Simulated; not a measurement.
Program: an electronic-structure code.

Basis-set series for `FB1NC1F`. Charge 0, multiplicity 1. All single points use the PBE0-D4/def2-TZVP geometry.

```csv
functional,basis,functions,energy (Eh),HOMO (eV),LUMO (eV)
PBE0-D4,def2-SVP,80,-318.05974,-8.07,0.95
PBE0-D4,def2-QZVPP,345,-318.45249,-8.29,0.39
ωB97M-V,def2-SVP,80,-318.29246,-10.38,3.13
ωB97M-V,def2-QZVPP,345,-318.69246,-10.62,1.51
```

Give the rows for def2-TZVPP. (Estimate.)

The calculation gave: 
```tsv
functional	basis	functions	energy (Eh)	HOMO (eV)	LUMO (eV)
PBE0-D4	def2-TZVPP	183	-318.43535	-8.25	0.59
ωB97M-V	def2-TZVPP	183	-318.67652	-10.58	1.96
```

Positive LUMOs are unbound and depend on the basis.

Wall-clock times of runs on this molecule (7 atoms): PBE0-D4/def2-SVP single point, 1 s; PBE0-D4/def2-TZVP vibrational analysis, 89 s. They ran on 2 threads of Arm Neoverse V1. The hosts were shared, and the program was a development build.
